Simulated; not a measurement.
```yaml
crystal:
  periodic: [false, false, false]
  atoms:
    - {symbol: C, position_ang: [-1.924802, -0.886523, 1.783345]}
    - {symbol: C, position_ang: [-0.839862, -0.458274, 0.853647]}
    - {symbol: C, position_ang: [-0.993495, 0.702220, 0.061790]}
    - {symbol: C, position_ang: [0.003294, 1.072845, -0.797552]}
    - {symbol: C, position_ang: [-0.166500, 2.295207, -1.703159]}
    - {symbol: F, position_ang: [0.790543, 3.184419, -1.457873]}
    - {symbol: F, position_ang: [-1.344592, 2.892009, -1.517087]}
    - {symbol: F, position_ang: [-0.085162, 1.930661, -2.979878]}
    - {symbol: O, position_ang: [1.125779, 0.492979, -0.953990]}
    - {symbol: Ti, position_ang: [2.049011, -1.012180, -0.125021]}
    - {symbol: O, position_ang: [1.802441, -2.744860, -0.442179]}
    - {symbol: Cl, position_ang: [3.776603, -0.703361, -1.469872]}
    - {symbol: Cl, position_ang: [2.934201, -0.586004, 1.844291]}
    - {symbol: O, position_ang: [0.189581, -1.172052, 0.806017]}
    - {symbol: H, position_ang: [-2.778565, -0.212112, 1.763587]}
    - {symbol: H, position_ang: [-2.248779, -1.895383, 1.516966]}
    - {symbol: H, position_ang: [-1.518540, -0.937426, 2.796391]}
    - {symbol: H, position_ang: [-1.901240, 1.281449, 0.117808]}
    - {symbol: H, position_ang: [1.088082, -3.248013, -0.040632]}
basis:
  gaussian: {orbitals: x2c-TZVPPall, fitting: {mean_field: cc-pVTZ-jkfit}, nuclear_model: gaussian}
hamiltonian: {xc: {name: LC-wPBE}}
```

```sh
$ dft run in.yaml --threads 11 --pin off --events-out ev --progress --plain --max-ram 110592MiB --backend cuda --devices 0, --max-vram 75GiB
```

It prints (some lines left out):

```
Functional definition: LC-wPBE
Error: <dir> the basis set cc-pVTZ-JKFIT has no functions for Ti
```

It took 1.2 s on 11 threads of an AMD EPYC 7R13 on a shared host and a whole NVIDIA H100 80 GB, with 0.75 GiB of host memory at the peak.
